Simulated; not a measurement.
Values are calculated unless marked as measured or tabulated.
Polarisability of the mendelevium ion Md5+, [Rn] 5f10, at imaginary frequency. Level of theory: scalar-relativistic Kohn-Sham, LDA (Slater exchange, VWN5 correlation), spin-unpolarised, spherical densities, finite nucleus; Fermi nuclear charge, rms radius 5.89 fm (estimated from 0.836 A^(1/3) + 0.57 fm) (a radial shooting solver on a logarithmic mesh with Libxc functionals). Response by self-consistent Sternheimer equations with the Hartree and adiabatic LDA kernel, the relativistic mass of each level held fixed and spin-orbit coupling left out.

w (hartree)  alpha1(iw) (bohr^3)
0.00266                    4.242
0.0143                     4.242
0.0360                     4.240
0.0697                     4.235
0.118                      4.220
0.186                      4.187
0.280                      4.119
0.413                      3.988
0.605                      3.747
0.892                      3.337
1.35                       2.712
2.12                       1.914
3.59                       1.104
6.94                      0.4632
17.5                      0.1092

Static values: alpha1 = 4.242 bohr^3 (0.6287 angstrom^3; uncoupled 8.304). C6 = 26.31, triple-dipole C9 = 78.50 atomic units. One-pole (London) frequency 4 C6 / (3 alpha1^2) = 1.949 hartree, against 2.621 for minus the highest occupied eigenvalue.

Cost: the calculation behind this took 1.1 s (wall time) on one thread (processor not recorded).
